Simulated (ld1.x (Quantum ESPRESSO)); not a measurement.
Pseudopotential generation for cadmium: ultrasoft, PBE, scalar-relativistic.

ld1.x (Quantum ESPRESSO) 7.5 input, shortened:

```
&input
   title='Cd', zed=48., rel=1, dft='PBE', iswitch=3,
   config='[Kr] 4d10 5s1 5p1'
 /
 &inputp
   pseudotype=3, tm=.true., lloc=-1, rcloc=1.50,
   nlcc=.false.
 /
6
4S  1  0   2.00   0.00  1.25  1.50  0.0
5S  2  0   1.00   0.00  1.25  1.50  0.0
4P  2  1   6.00   0.00  1.30  1.70  0.0
5P  3  1   1.00   0.00  1.30  1.70  0.0
4D  3  2  10.00   0.00  1.25  1.70  0.0
4D  3  2   0.00  -0.45  1.25  1.70  0.0
 &test
   configts(1)='4s2 4p6 4d10 5s1 5p1'
 /
```

What the tests gave:

- Configuration tests: 1 of 7 tests not solved or not reliable; not counted: 4s2 4p6 4d9 5s2 5p1 (pseudo-atom not self-consistent, printed error -4.5 eV)
- Lowest eigenvalue of the overlap operator: -2.00 (p channel); it is negative, so in a basis up to 400 Ry S is not positive definite and the file is unfit for use

A Bessel basis up to 400 Ry misses an occupied level by 3.20 Ry, so cutoffs and ghosts were not judged. Its overlap operator is not positive definite in a basis up to 400 Ry (lowest eigenvalue p -2.00), so the file is unfit for use: the generalised eigenproblem breaks down once the basis is large enough, and its test numbers describe a broken file. The potential misses its own reference levels by up to 2.5 eV, so it is not fit for use.

Generation and tests took about 2.7 s on one core of a shared server CPU.
